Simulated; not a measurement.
CH6BNSi can be A, `N=CB[SiH3]`, or B, `B[SiH2]N=C`.

Calculated with an electronic-structure code (gas phase, PBE0-D4/def2-TZVP geometries, no zero-point term in ΔE). CCSD(T)/CBS adds triple-zeta CCSD(T) − MP2 to the extrapolated MP2 energy (def2 sets, frozen cores). DFT in def2-TZVPP. B3LYP here is the variant with VWN-RPA as its local correlation; programs differ in this. Each species was taken in one conformer, which may not be the lowest.

A:

Z-matrix (Å, degrees):
```
Si
B 1 2.019
H 1 1.492 2 109.3
H 1 1.489 2 114.1 3 121.4
H 1 1.490 2 108.7 3 -117.5
C 2 1.556 1 122.3 3 -127.4
H 2 1.195 1 118.8 3 55.9
N 6 1.276 2 116.1 1 -124.8
H 6 1.101 2 121.4 1 47.3
H 8 1.022 6 111.7 2 170.1
```

B:

Z-matrix (Å, degrees):
```
Si
N 1 1.747
B 1 2.005 2 112.6
H 1 1.502 2 111.4 3 -123.6
H 1 1.491 2 106.9 3 118.9
C 2 1.257 1 124.3 3 120.2
H 3 1.197 1 118.9 2 179.9
H 3 1.194 1 123.4 2 0.1
H 6 1.103 2 124.2 1 0.8
H 6 1.097 2 120.4 1 -179.3
```

Which isomer does CCSD(T)/CBS put lower? Give the gap. (Best estimate.)

The calculation gave: B, by 6.8 kcal/mol.

Give E(B) − E(A) in kcal/mol with CCSD/def2-TZVPP, PBE-D4, CCSD(T)/def2-SVP, B3LYP, MP2/def2-TZVPP, LDA (SPW92), CCSD(T)/def2-TZVPP. (Estimate.)

The calculation gave: CCSD/def2-TZVPP -7.0, PBE-D4 -4.4, CCSD(T)/def2-SVP -3.3, B3LYP -6.6, MP2/def2-TZVPP -7.8, LDA (SPW92) -3.8, CCSD(T)/def2-TZVPP -6.5. None reverses the order clearly.

Does the order hold for the free energy at 298.15 K (harmonic terms from PBE0-D4)? (An estimate is asked.)

Computed: Yes: G(B) − G(A) = -6.1 kcal/mol, for one conformer each. Modes under 60 cm⁻¹, often nearly free rotors, make the harmonic entropy too high.

Largest T1 diagnostic: 0.013.

Leaving LDA and LC-ωPBE aside and taking each functional with its dispersion term where it has one, the values, not all of them listed here, spread over 3.7 kcal/mol, from BHLYP-D4 to PBE-D4. At CCSD(T), def2-SVP lies +3.6 kcal/mol from the extrapolated value and def2-TZVPP +0.3 kcal/mol.

Wall-clock times of runs on species here (10 atoms): LC-wPBE/def2-TZVPP single point (2 runs), 2.5 to 5.5 s each; PBE0-D4/def2-TZVPP single point (2 runs), 2.7 to 5.5 s each; BHLYP-D4/def2-TZVPP single point (2 runs), 2.7 to 6 s each; CCSD(T)/def2-SVP single point (2 runs), 2.8 to 8 s each; CCSD(T)/def2-TZVPP single point (2 runs), 60 s to 2.6 min each; PBE0-D4/def2-TZVP vibrational analysis (2 runs), 1.8 to 4 min each. They ran on 2 threads of AMD EPYC 7B13 or Arm Neoverse N1. The hosts were shared, so the times are rough. The program was a development build.
